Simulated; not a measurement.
Task: The einsteinium ion Es8+ is in [Rn] 5f5. Calculated with a radial shooting solver on a logarithmic mesh with Libxc functionals: scalar-relativistic Kohn-Sham, LDA (Slater exchange, Perdew-Wang correlation), spin-polarised, spherical densities, finite nucleus; Fermi nuclear charge, rms radius of each element as measured or else 0.836 A^(1/3) + 0.57 fm. Open shells are filled with parallel spins first. One electron is removed from 6p, 5f, 6s, 5d in turn, with full relaxation. Which removal costs least, and what does each cost?

Result: 6p 138.38 eV; 5f 139.72 eV; 6s 181.14 eV; 5d 272.01 eV. The 6p electron leaves first.

Time and hardware: 5 timed runs behind this took 0.23 to 0.24 s of wall time each (median 0.23 s), on one thread (processor not recorded).
